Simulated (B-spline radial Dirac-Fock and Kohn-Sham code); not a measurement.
## At³⁷⁺: scattering cross sections and density moments

System: astatine as At³⁷⁺ in the configuration [Kr] 4d10 4f2.

These are calculated numbers from a radial finite-basis atomic code; the model is Dirac-Fock densities.

* Sum of ⟨r⟩: 10.53 bohr
* Sum of ⟨r²⟩: 3.496 bohr²
* Sum of ⟨1/r⟩: 630.88 per bohr
* Langevin diamagnetic susceptibility: -2.77 × 10⁻⁶ cm³/mol
* Lamb shielding (α²/3)Σ⟨1/r⟩: 11200 ppm

Coherent scattering is the Thomson cross section weighted by f₀², without anomalous dispersion; incoherent scattering is Klein-Nishina weighted by S. The Lamb formula is the non-relativistic shielding expression. Electron correlation is left out. A dash stands where the photon energy is too low for the impulse approximation behind that column.

```tsv
hν (keV)	coherent (b)	incoherent (b)	incoherent per electron (b)
1	1527	–	–
2	1512	–	–
10	1129	3.224	0.0672
17.4793	737.6	6.707	0.140
30	406.8	11.11	0.231
50	206.8	14.88	0.310
100	70.41	17.61	0.367
500	3.968	13.27	0.277
```

Incoherent scattering overtakes coherent scattering between 100 and 500 keV.
